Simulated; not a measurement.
Results of a calculation; reference values are marked as such.
Isoelectronic series with 5 electrons, all held in the configuration [He] 2s2 2p1, which need not be the ground one along the series. Level of theory: Dirac Kohn-Sham, PBE, spin-unpolarised, spherical densities, point nucleus; open shells fill j = l - 1/2 first (a radial shooting solver on a logarithmic mesh with Libxc functionals). Total energies (hartree) and mean radii <r> (bohr) (* marks an orbital that is empty in some or all of the ions):

[
 {"ion": "Ba51+", "E (hartree)": "-4383.0106", "3p1/2*": "0.2254", "3s1/2*": "0.2416", "2p3/2*": "0.09194", "2p1/2": "0.08658", "2s1/2": "0.1040"},
 {"ion": "Ce53+", "E (hartree)": "-4724.0745", "3p1/2*": "0.2163", "3s1/2*": "0.2320", "2p3/2*": "0.08853", "2p1/2": "0.08297", "2s1/2": "0.09979"},
 {"ion": "Nd55+", "E (hartree)": "-5080.1005", "3p1/2*": "0.2079", "3s1/2*": "0.2231", "2p3/2*": "0.08536", "2p1/2": "0.07958", "2s1/2": "0.09586"},
 {"ion": "Sm57+", "E (hartree)": "-5451.4544", "3p1/2*": "0.1999", "3s1/2*": "0.2147", "2p3/2*": "0.08239", "2p1/2": "0.07641", "2s1/2": "0.09217"},
 {"ion": "Gd59+", "E (hartree)": "-5838.5299", "3p1/2*": "0.1925", "3s1/2*": "0.2068", "2p3/2*": "0.07961", "2p1/2": "0.07342", "2s1/2": "0.08870"},
 {"ion": "Dy61+", "E (hartree)": "-6241.7513", "3p1/2*": "0.1854", "3s1/2*": "0.1994", "2p3/2*": "0.07701", "2p1/2": "0.07060", "2s1/2": "0.08543"},
 {"ion": "Er63+", "E (hartree)": "-6661.5760", "3p1/2*": "0.1788", "3s1/2*": "0.1924", "2p3/2*": "0.07456", "2p1/2": "0.06793", "2s1/2": "0.08234"},
 {"ion": "Yb65+", "E (hartree)": "-7098.4977", "3p1/2*": "0.1726", "3s1/2*": "0.1858", "2p3/2*": "0.07225", "2p1/2": "0.06541", "2s1/2": "0.07940"},
 {"ion": "Hf67+", "E (hartree)": "-7553.0505", "3p1/2*": "0.1666", "3s1/2*": "0.1795", "2p3/2*": "0.07007", "2p1/2": "0.06301", "2s1/2": "0.07662"},
 {"ion": "W69+", "E (hartree)": "-8025.8124", "3p1/2*": "0.1610", "3s1/2*": "0.1736", "2p3/2*": "0.06801", "2p1/2": "0.06072", "2s1/2": "0.07397"},
 {"ion": "Os71+", "E (hartree)": "-8517.4107", "3p1/2*": "0.1557", "3s1/2*": "0.1679", "2p3/2*": "0.06606", "2p1/2": "0.05854", "2s1/2": "0.07145"},
 {"ion": "Pt73+", "E (hartree)": "-9028.5269", "3p1/2*": "0.1506", "3s1/2*": "0.1625", "2p3/2*": "0.06421", "2p1/2": "0.05646", "2s1/2": "0.06904"},
 {"ion": "Hg75+", "E (hartree)": "-9559.9036", "3p1/2*": "0.1457", "3s1/2*": "0.1574", "2p3/2*": "0.06245", "2p1/2": "0.05446", "2s1/2": "0.06673"},
 {"ion": "Pb77+", "E (hartree)": "-10112.3509", "3p1/2*": "0.1411", "3s1/2*": "0.1525", "2p3/2*": "0.06078", "2p1/2": "0.05255", "2s1/2": "0.06452"},
 {"ion": "Po79+", "E (hartree)": "-10686.7560", "3p1/2*": "0.1366", "3s1/2*": "0.1478", "2p3/2*": "0.05919", "2p1/2": "0.05071", "2s1/2": "0.06240"},
 {"ion": "Rn81+", "E (hartree)": "-11284.0922", "3p1/2*": "0.1324", "3s1/2*": "0.1432", "2p3/2*": "0.05766", "2p1/2": "0.04894", "2s1/2": "0.06036"},
 {"ion": "Ra83+", "E (hartree)": "-11905.4313", "3p1/2*": "0.1282", "3s1/2*": "0.1389", "2p3/2*": "0.05621", "2p1/2": "0.04723", "2s1/2": "0.05840"},
 {"ion": "Th85+", "E (hartree)": "-12551.9568", "3p1/2*": "0.1243", "3s1/2*": "0.1347", "2p3/2*": "0.05483", "2p1/2": "0.04558", "2s1/2": "0.05650"},
 {"ion": "U87+", "E (hartree)": "-13224.9811", "3p1/2*": "0.1205", "3s1/2*": "0.1307", "2p3/2*": "0.05350", "2p1/2": "0.04399", "2s1/2": "0.05467"}
]

Cost: 19 timed runs behind this needed 0.03 to 0.04 s of wall time each (median 0.03 s), on one thread (processor not recorded).
